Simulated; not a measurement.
Steps of a relaxation of `C#[C][GeH2][SiH3]` with RKS PBE0-D4/def2-TZVP.

```sh
$ dft run in.yaml --threads 4 --pin off --events-out ev --progress --plain --max-ram 10444MiB
```

```yaml
crystal:
  periodic: [false, false, false]
  atoms:
    - {symbol: C, position_ang: [-1.531005, 1.059693, -2.080837]}
    - {symbol: C, position_ang: [-0.575969, 0.881913, -1.329123]}
    - {symbol: Ge, position_ang: [0.866833, 0.546692, -0.123074]}
    - {symbol: Si, position_ang: [0.200497, -1.166210, 1.412509]}
    - {symbol: H, position_ang: [-2.366918, 1.224753, -2.748376]}
    - {symbol: H, position_ang: [1.200500, 1.871640, 0.611523]}
    - {symbol: H, position_ang: [2.102001, 0.115796, -0.956800]}
    - {symbol: H, position_ang: [-0.137220, -2.422084, 0.657746]}
    - {symbol: H, position_ang: [-1.003190, -0.710913, 2.190199]}
    - {symbol: H, position_ang: [1.327673, -1.452380, 2.369131]}
basis:
  gaussian: {orbitals: def2-TZVP}
hamiltonian: {xc: pbe0, dispersion: d4}
relax: {f_tol: 0.005, max_steps: 150}
```

Positions (Å) and forces (eV/Å) along the path, 5 of 5 steps:

```xyz
10
step=1 energy=-66553.4733 eV
C    -1.531    1.060   -2.081    1.258   -0.227    0.986
C    -0.576    0.882   -1.329   -1.591    0.290   -1.247
Ge    0.867    0.547   -0.123    0.093    0.053   -0.006
Si    0.200   -1.166    1.413   -0.056   -0.132    0.116
H    -2.367    1.225   -2.748    0.474   -0.095    0.380
H     1.200    1.872    0.612   -0.065   -0.195   -0.122
H     2.102    0.116   -0.957   -0.199    0.067    0.114
H    -0.137   -2.422    0.658    0.073    0.270    0.159
H    -1.003   -0.711    2.190    0.257   -0.095   -0.168
H     1.328   -1.452    2.369   -0.243    0.066   -0.211
10
step=2 energy=-66553.5182 eV
C    -1.513    1.049   -2.058   -0.120    0.030   -0.100
C    -0.575    0.875   -1.321    0.026   -0.014    0.028
Ge    0.865    0.543   -0.120   -0.012    0.038   -0.049
Si    0.195   -1.159    1.401   -0.005   -0.060    0.064
H    -2.340    1.211   -2.717    0.117   -0.025    0.095
H     1.189    1.862    0.602   -0.001   -0.027   -0.008
H     2.085    0.118   -0.956   -0.018    0.006    0.021
H    -0.138   -2.403    0.653    0.016    0.066    0.034
H    -0.997   -0.707    2.172    0.059   -0.020   -0.043
H     1.313   -1.440    2.348   -0.063    0.007   -0.043
10
step=3 energy=-66553.5191 eV
C    -1.515    1.050   -2.060   -0.005    0.007   -0.008
C    -0.577    0.876   -1.323    0.019   -0.016    0.027
Ge    0.861    0.543   -0.123    0.006    0.006   -0.003
Si    0.200   -1.159    1.404   -0.014   -0.007    0.000
H    -2.338    1.212   -2.717   -0.004   -0.001   -0.002
H     1.187    1.859    0.602    0.000    0.005   -0.003
H     2.082    0.117   -0.954    0.001    0.002   -0.005
H    -0.134   -2.397    0.654   -0.002   -0.002    0.001
H    -0.991   -0.706    2.168   -0.002   -0.002    0.001
H     1.309   -1.446    2.352    0.002    0.007   -0.006
10
step=4 energy=-66553.5191 eV
C    -1.514    1.047   -2.056    0.010    0.003    0.005
C    -0.575    0.874   -1.320   -0.002   -0.002   -0.001
Ge    0.865    0.544   -0.122   -0.003   -0.001    0.001
Si    0.196   -1.159    1.401    0.006    0.004   -0.001
H    -2.338    1.208   -2.712   -0.010   -0.001   -0.005
H     1.190    1.861    0.600   -0.001    0.001    0.001
H     2.085    0.119   -0.955    0.000   -0.002   -0.001
H    -0.138   -2.397    0.652    0.000   -0.002   -0.004
H    -0.994   -0.706    2.166   -0.003    0.004    0.000
H     1.307   -1.443    2.348    0.002   -0.004    0.006
10
step=5 energy=-66553.5192 eV
C    -1.514    1.047   -2.057    0.003    0.004   -0.001
C    -0.575    0.874   -1.320   -0.002   -0.004    0.001
Ge    0.865    0.544   -0.122    0.001    0.001    0.000
Si    0.197   -1.159    1.402    0.002    0.001    0.000
H    -2.338    1.208   -2.712   -0.002   -0.002    0.000
H     1.190    1.861    0.601    0.000    0.000    0.000
H     2.084    0.119   -0.955    0.000    0.000    0.000
H    -0.137   -2.396    0.652    0.000    0.000   -0.001
H    -0.994   -0.706    2.166   -0.001    0.001   -0.001
H     1.307   -1.444    2.349   -0.001   -0.001    0.001
```

Run time 17 s (4 threads of an Arm Neoverse V1 on a shared host); peak host memory 0.48 GiB.
